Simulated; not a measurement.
# Two structures, one formula

The two ends of one reaction step of C$_{2}$H$_{7}$AlS, closed shell (PBE0-D4/def2-TZVP).

A:

```json
{"atom": "Al1", "x (Å)": "-0.1182", "y (Å)": "-1.1487", "z (Å)": "-1.2593"}
{"atom": "C2", "x (Å)": "0.7748", "y (Å)": "1.6697", "z (Å)": "0.3243"}
{"atom": "S3", "x (Å)": "0.7515", "y (Å)": "-0.8612", "z (Å)": "-3.0433"}
{"atom": "H4", "x (Å)": "1.0459", "y (Å)": "1.3965", "z (Å)": "-0.6979"}
{"atom": "C5", "x (Å)": "-0.9990", "y (Å)": "-1.5350", "z (Å)": "0.4189"}
{"atom": "H6", "x (Å)": "1.1997", "y (Å)": "2.6484", "z (Å)": "0.5454"}
{"atom": "H7", "x (Å)": "1.1771", "y (Å)": "0.9423", "z (Å)": "1.0302"}
{"atom": "H8", "x (Å)": "-0.3096", "y (Å)": "1.7250", "z (Å)": "0.4268"}
{"atom": "H9", "x (Å)": "-1.7557", "y (Å)": "-0.7791", "z (Å)": "0.6402"}
{"atom": "H10", "x (Å)": "-0.2778", "y (Å)": "-1.5473", "z (Å)": "1.2390"}
{"atom": "H11", "x (Å)": "-1.4888", "y (Å)": "-2.5107", "z (Å)": "0.3756"}
```

B:

Al1  (0.063, -0.143, -0.348)
C2  (0.576, 1.499, 0.571)
S3  (0.711, -0.492, -2.416)
H4  (1.377, 0.671, -2.514)
C5  (-1.019, -1.546, 0.462)
H6  (1.174, 2.171, -0.049)
H7  (1.156, 1.271, 1.471)
H8  (-0.310, 2.049, 0.902)
H9  (-1.995, -1.158, 0.771)
H10  (-0.539, -1.938, 1.365)
H11  (-1.193, -2.385, -0.215)
(Å)

Program: an electronic-structure code. Basis: def2-TZVPP. Cores are frozen in the correlated methods. B3LYP uses VWN-RPA correlation.

Question: Which structure is lower at CCSD(T), and by how much? (An estimate is asked for; the value comes from the calculation.)

Answer: The calculation gives: B, by 0.818 eV (electronic energy, against the other). By their contacts, A is a complex of CH₃AlS ([CH3][Al][S]) + CH₄ and B is C₂H₇AlS ([CH3][Al]([CH3])[SH]).

All methods give the same order:

```json
{"method": "SPW92", "E(B) − E(A) (eV)": "-0.912"}
{"method": "PBE-D4", "E(B) − E(A) (eV)": "-0.741"}
{"method": "BLYP-D4", "E(B) − E(A) (eV)": "-0.632"}
{"method": "r2SCAN-D4", "E(B) − E(A) (eV)": "-0.815"}
{"method": "B97M-V", "E(B) − E(A) (eV)": "-0.756"}
{"method": "PBE0-D4", "E(B) − E(A) (eV)": "-0.848"}
{"method": "B3LYP-D4", "E(B) − E(A) (eV)": "-0.738"}
{"method": "r2SCAN0-D4", "E(B) − E(A) (eV)": "-0.878"}
{"method": "BHLYP-D4", "E(B) − E(A) (eV)": "-0.842"}
{"method": "CAM-B3LYP-D4", "E(B) − E(A) (eV)": "-0.861"}
{"method": "wB97X-V", "E(B) − E(A) (eV)": "-0.935"}
{"method": "wB97M-V", "E(B) − E(A) (eV)": "-0.862"}
{"method": "B2PLYP", "E(B) − E(A) (eV)": "-0.755"}
{"method": "PBE-QIDH", "E(B) − E(A) (eV)": "-0.893"}
{"method": "RPA on PBE", "E(B) − E(A) (eV)": "-0.780"}
{"method": "HF", "E(B) − E(A) (eV)": "-0.827"}
{"method": "MP2", "E(B) − E(A) (eV)": "-0.805"}
{"method": "CCSD", "E(B) − E(A) (eV)": "-0.859"}
{"method": "CCSD(T)", "E(B) − E(A) (eV)": "-0.818"}
```

The T1 diagnostic stays at or below 0.014.

Labels in which every atom is bracketed show which atoms are joined, not bond orders.

For scale, one of the runs: CCSD(T)/def2-TZVPP, 244 basis functions, launched by `dft run in.yaml --threads 4 --pin off --events-out ev --progress --plain --max-ram 9574MiB`. The run took 2.3 min on 4 CPU threads of an Intel Xeon (shared host), with 4.5 GiB of host memory at its peak.
